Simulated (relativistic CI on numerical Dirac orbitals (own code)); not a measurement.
# Mc¹²⁺: computed level list

These numbers are calculated, not measured: Dirac-Coulomb-Breit CI, separate exchange-only KLI orbitals for each configuration, QED by a radiative potential, unscaled Slater integrals (own radial code, finite nucleus).

CI space (outside the closed core [Xe] 4f14 5d10 5f14 6s2): 6p6.6d3, 6p6.6d2.7s, 6p6.6d2.6f, 6p5.6d4, 6p6.6d2.7p, 6p6.6d.7s.7p, 6p6.6d.6f.7s, 6p6.6d2.6g, 6p6.6d2.5g, 6p6.6d2.7d, 6p6.6d.7s2, 6p6.6f.7s2, 6p6.7s2.7p, 6p6.6g.7s2, 6p6.5g.7s2, 6p6.6d.6f2, 6p6.6f2.7s, 6p6.6f3, 6p6.6f2.7p, 6p6.6f2.6g, 6p6.5g.6f2, 6p6.6d.5g2, 6p6.5g2.7s, 6p6.5g2.6f, 6p6.5g2.7p, 6p6.5g2.6g, 6p6.5g3, 6p6.6d.5g.7s, 6p6.5g.6f.7s, 6p6.5g.7s.7p, 6p6.5g.6g.7s, 6p6.6d.7p2, 6p6.7s.7p2, 6p6.6f.7p2, 6p6.7p3, 6p6.6g.7p2, 6p6.5g.7p2. Double excitations out of closed p, d and f shells are left out; levels of such configurations are missing from the list, as are those of other unlisted configurations, and high levels can miss mixing partners. These lack a partner that the ground configuration has and come out too high: 6p6.6d2.7d.

The lowest level is 6p6.6d3 4F_3/2, with 50 % of that term; Hund's rules for 6p6.6d3 give 4F with J = 3/2, in agreement.

```csv
No.,Configuration,Term,J,E (cm⁻¹),%,Landé g,Lifetime (s)
1,6p6.6d3,4F,3/2,0,50,0.692,
2,6p6.6d3,4F,5/2,44248,85,1.056,4.55e-04
3,6p6.6d3,4P,3/2,51003,38,1.199,5.61e-04
4,6p6.6d3,2G,7/2,56150,46,1.063,3.19e-02
5,6p6.6d3,4P,1/2,56639,57,1.813,1.43e-03
6,6p6.6d3,2H,9/2,57672,43,1.057,3.65e+01
7,6p6.6d3,4P,5/2,81683,45,1.309,2.31e-03
8,6p6.6d3,4F,7/2,99532,59,1.102,2.29e-04
9,6p6.6d3,4F,9/2,104983,52,1.141,3.99e-04
10,6p6.6d3,4P,3/2,109027,42,1.142,1.82e-04
11,6p6.6d3,2P,1/2,110816,56,1.521,2.97e-04
12,6p6.6d3,2D,5/2,116101,42,1.239,3.69e-04
13,6p6.6d3,2H,11/2,116986,100,1.090,9.14e-04
14,6p6.6d3,2D,5/2,123330,46,1.116,5.70e-04
15,6p6.6d3,2F,7/2,125832,82,1.102,6.87e-04
16,6p6.6d3,2D,3/2,144215,65,0.973,2.92e-04
17,6p6.6d3,2G,9/2,159188,52,1.153,1.83e-04
18,6p6.6d3,2D,3/2,173924,58,1.055,1.80e-04
19,6p6.6d3,2D,5/2,185530,62,1.164,1.29e-04
20,6d2(3F).7s,4F,3/2,216709,80,0.487,2.27e-05
21,6d2(3F).7s,4F,5/2,224202,50,1.042,1.40e-05
22,6d2(3P).7s,4P,1/2,245530,65,2.286,1.20e-05
23,6d2(3F).7s,4F,7/2,268770,89,1.224,1.41e-05
24,6d2(3F).7s,4F,5/2,274471,47,1.130,1.31e-05
25,6d2(3P).7s,4P,3/2,280873,85,1.578,1.27e-05
26,6d2(1G).7s,2G,9/2,285551,53,1.213,1.24e-05
27,6d2(3F).7s,2F,5/2,285873,50,1.172,9.50e-06
28,6d2(3P).7s,2P,3/2,293468,40,1.062,1.03e-05
29,6d2(1G).7s,2G,7/2,294317,71,0.960,1.09e-05
30,6d2(3P).7s,2P,1/2,299999,74,1.132,8.93e-06
31,6d2(3F).7s,4F,9/2,329688,54,1.230,1.08e-05
32,6d2(1D).7s,2D,5/2,339001,51,1.340,9.78e-06
33,6d2(3F).7s,2F,7/2,342688,63,1.084,8.21e-06
34,6d2(3F).7p,4G°,5/2,349069,53,0.742,1.06e-10
35,6d2(3P).7s,2P,3/2,350292,56,1.137,8.37e-06
36,6d2(3F).7p,2D°,3/2,362433,41,0.774,2.77e-11
37,6d2(1S).7s,2S,1/2,369931,73,1.918,8.41e-06
38,6d2(3P).7p,4D°,1/2,379266,42,0.649,3.35e-11
39,6d2(3F).7p,4G°,7/2,406031,56,1.019,4.75e-11
40,6d2(3F).7p,4F°,5/2,408009,35,1.096,3.58e-11
41,6d2(3P).7p,4D°,3/2,416348,30,1.190,3.78e-11
42,6d2(3P).7p,4P°,1/2,419258,46,1.760,3.62e-11
43,6d2(1G).7p,2H°,9/2,421402,45,1.044,4.36e-11
44,6d2(3P).7p,2D°,5/2,421982,26,1.117,2.63e-11
45,6d2(3P).7p,4D°,3/2,427124,35,1.321,2.65e-11
```

Energies count from the lowest computed level; ° marks odd parity; lifetimes are radiative, by E1, M1, E2, M2, E3 decay to levels of this space only. Percentages are summed over parent terms; the parents shown are those of the largest component, closed shells are left out there.

The mean weight of the leading LS term, summed over parents, in these 45 levels is 55 %, and that of the leading jj configuration (from the same eigenvectors) 95 %, so jj coupling describes them better and the LS labels are nominal.

At this charge energies of transitions that change n are usually good to better than 1 %, and those within a shell (Δn = 0) to a few per cent. Terms inside the open d or f shell come out 10 to 20 % too wide with unscaled integrals. Levels and lines within the n = 5 or 6 shells can be off by up to 10 % or somewhat more, and those that change n by about 2 %, since core polarisation is missing.

LS names give the leading component of a level, which can be under half, so a name can repeat, a term be missing and a line seem to break the LS rules.

Cost: the run behind this took 4.2 s of wall time on one thread of Intel Xeon 6975P-C (Granite Rapids). The host was shared with other jobs, which can slow a run.
